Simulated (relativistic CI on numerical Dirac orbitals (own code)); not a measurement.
# Electric-dipole lines of Ts60+

Calculated at this level of theory: Dirac-Coulomb-Breit CI, KLI orbitals optimised for each configuration, model QED, unscaled Slater integrals (own radial code, finite nucleus).

Configuration list (outside the closed core [Ar] 3d10): 4s²4p⁶4d¹⁰4f¹¹, 4s²4p⁶4d⁹4f¹², 4s²4p⁶4d⁸4f¹³, 4s²4p⁶4d¹⁰4f¹⁰5s, 4s²4p⁶4d¹⁰4f⁹5s², 4s²4p⁵4d¹⁰4f¹², 4s²4p⁶4d¹⁰4f¹⁰5p, 4s²4p⁶4d¹⁰4f⁹5s5p, 4s²4p⁶4d⁹4f¹¹5s, 4s²4p⁶4d⁹4f¹⁰5s², 4s²4p⁶4d⁸4f¹²5s, 4s²4p⁴4d¹⁰4f¹³, 4s²4p⁶4d¹⁰4f⁹5p², 4s4p⁶4d¹⁰4f¹², 4s²4p⁵4d⁹4f¹³, 4s²4p⁶4d¹⁰4f¹⁰6s, 4p⁶4d¹⁰4f¹³, 4s4p⁶4d⁹4f¹³, 4s4p⁵4d¹⁰4f¹³, 4s4p⁶4d¹⁰4f¹¹5s, 4p⁶4d¹⁰4f¹²5s, 4p⁶4d¹⁰4f¹²5p, 4p⁶4d¹⁰4f¹¹5s². Levels of other configurations are missing.

```
λ vac (Å)                        Lower                       Upper   A (s⁻¹)  log gf  S velocity/length
   18.087   4s²4p⁶4d¹⁰4f¹¹ ⁴I°13/2 [7]  4s²4p⁶4d⁹4f¹² ⁴G11/2 [376]  4.43e+12    0.42               0.89
   18.212  4s²4p⁶4d¹⁰4f¹¹ ²K°15/2 [11]  4s²4p⁶4d⁹4f¹² ²I13/2 [383]  7.32e+12    0.71               0.86
   18.294   4s²4p⁶4d¹⁰4f¹¹ ²H°11/2 [9]  4s²4p⁶4d⁹4f¹² ⁴G11/2 [376]  3.18e+12    0.28               0.97
   21.199   4s²4p⁶4d¹⁰4f¹¹ ⁴I°15/2 [1]   4s²4p⁶4d⁹4f¹² ⁴H13/2 [90]  9.24e+12    0.94               0.87
   21.283   4s²4p⁶4d¹⁰4f¹¹ ²H°11/2 [3]   4s²4p⁶4d⁹4f¹² ²G9/2 [106]  7.10e+12    0.68               0.90
   21.449    4s²4p⁶4d¹⁰4f¹¹ ²H°9/2 [8]   4s²4p⁶4d⁹4f¹² ²G7/2 [176]  3.13e+12    0.24               0.89
   21.500   4s²4p⁶4d¹⁰4f¹¹ ⁴I°13/2 [7]  4s²4p⁶4d⁹4f¹² ⁴H11/2 [159]  5.01e+12    0.62               0.88
   21.501   4s²4p⁶4d¹⁰4f¹¹ ⁴G°9/2 [13]   4s²4p⁶4d⁹4f¹² ⁴F7/2 [196]  4.39e+12    0.39               0.92
   21.525   4s²4p⁶4d¹⁰4f¹¹ ²H°11/2 [9]   4s²4p⁶4d⁹4f¹² ⁴F9/2 [175]  5.01e+12    0.54               0.90
   21.531    4s²4p⁶4d¹⁰4f¹¹ ²G°9/2 [2]    4s²4p⁶4d⁹4f¹² ²F7/2 [81]  6.27e+12    0.54               0.90
   21.534    4s²4p⁶4d¹⁰4f¹¹ ²F°7/2 [6]   4s²4p⁶4d⁹4f¹² ²D5/2 [123]  6.27e+12    0.42               0.95
   21.587    4s²4p⁶4d¹⁰4f¹¹ ²D°5/2 [5]   4s²4p⁶4d⁹4f¹² ²P3/2 [113]  5.39e+12    0.18               0.97
   21.613  4s²4p⁶4d¹⁰4f¹¹ ²K°15/2 [11]  4s²4p⁶4d⁹4f¹² ²I13/2 [171]  5.31e+12    0.72               0.85
   21.702  4s²4p⁶4d¹⁰4f¹¹ ²I°13/2 [16]  4s²4p⁶4d⁹4f¹² ²I11/2 [190]  3.26e+12    0.44               0.86
   21.812  4s²4p⁶4d¹⁰4f¹¹ ²L°17/2 [18]  4s²4p⁶4d⁹4f¹² ²K15/2 [185]  4.44e+12    0.71               0.83
   21.832    4s²4p⁶4d¹⁰4f¹¹ ²G°9/2 [2]    4s²4p⁶4d⁹4f¹² ²G9/2 [69]  4.72e+12    0.53               1.00
   21.924    4s²4p⁶4d¹⁰4f¹¹ ²F°7/2 [6]   4s²4p⁶4d⁹4f¹² ²F7/2 [101]  3.34e+12    0.28               1.01
   22.160   4s²4p⁶4d¹⁰4f¹¹ ²H°11/2 [3]   4s²4p⁶4d⁹4f¹² ²H11/2 [64]  3.79e+12    0.52               0.98
   22.211   4s²4p⁶4d¹⁰4f¹¹ ⁴I°15/2 [1]   4s²4p⁶4d⁹4f¹² ⁴I15/2 [60]  3.10e+12    0.56               0.97
   22.402  4s²4p⁶4d¹⁰4f¹¹ ²I°13/2 [16]  4s²4p⁶4d⁹4f¹² ²I13/2 [148]  2.35e+12    0.39               0.95
```

Terms are leading LS components. Brackets give the number of a level in order of energy, since labels repeat. The list gives strong lines, with weight on those to low levels, among the lowest 400 of 9843 levels, so that lines to higher ones, which can be the strongest, are missing. Levels whose partners in the same complex of configurations lie outside the list can be far off, and so can their lines. Rates are taken at the computed energies, electric ones in the length gauge. A velocity-to-length ratio far from 1 marks an uncertain rate.

At this charge energies of transitions that change n are usually good to better than 1 %, and those within a shell (Δn = 0) to a few per cent.

LS names give the leading component of a level, which can be under half, so a name can repeat, a term be missing and a line seem to break the LS rules.

The calculation behind this took 11 s on one thread (processor not recorded).
